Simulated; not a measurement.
Reactions of `C[S][Cd][F]`.

Gas-phase electronic energies from the program, PBE0-D4/def2-TZVP geometries. CBS: MP2 limit from def2 TZ/QZ plus the TZ coupled-cluster correction, frozen cores. This one scheme is used for every species. Elements past krypton have def2 core potentials. For Br, Cd, Ge outer-core shells are correlated without core-valence functions, which leaves a few kJ/mol of doubt a bond. Scalar relativity is left out up to krypton. Each species was taken in one conformer, which may not be the lowest.

(1) Order these by ΔE at CCSD(T)/CBS, lowest first. (Best estimate.)
A. `C[S][Cd][F]` + H₂O → `[OH][Cd][F]` + CH₃SH
B. `C[S][Cd][F]` + `C=C(C)CC` → `C=C(CC)CC` + `[F][Cd][SH]`
C. `C[S][Cd][F]` + dimethylamine → `C[S][Cd][N](C)C` + H–F
D. `C[S][Cd][F]` + H₂S → `[F][Cd][SH]` + CH₃SH
E. `C[S][Cd][F]` + HBr → `[F][Cd][Br]` + CH₃SH
F. `C[S][Cd][F]` + NH₃ → `C[S][Cd][NH2]` + H–F
G. `C[S][Cd][F]` + `[OH][GeH]` → `[OH][Cd][F]` + `C[S][GeH]`

Largest T1 diagnostic: 0.017, for `[OH][Cd][F]`.

## Answers

(1) E (-59.6 kJ/mol), B (-23.8 kJ/mol), D (-11.2 kJ/mol), G (+39.5 kJ/mol), F (+48.7 kJ/mol), C (+59.8 kJ/mol), A (+83.5 kJ/mol).

Wall times of runs on species here: PBE0-D4/def2-TZVP vibrational analysis (16 runs), 0.8 s to 3.6 min each. They ran on 2 to 4 threads of various AMD EPYC, Arm Neoverse and Intel Xeon processors (where recorded), plus one NVIDIA H100 GPU for one of the runs. Some shared hosts and GPUs; development build.
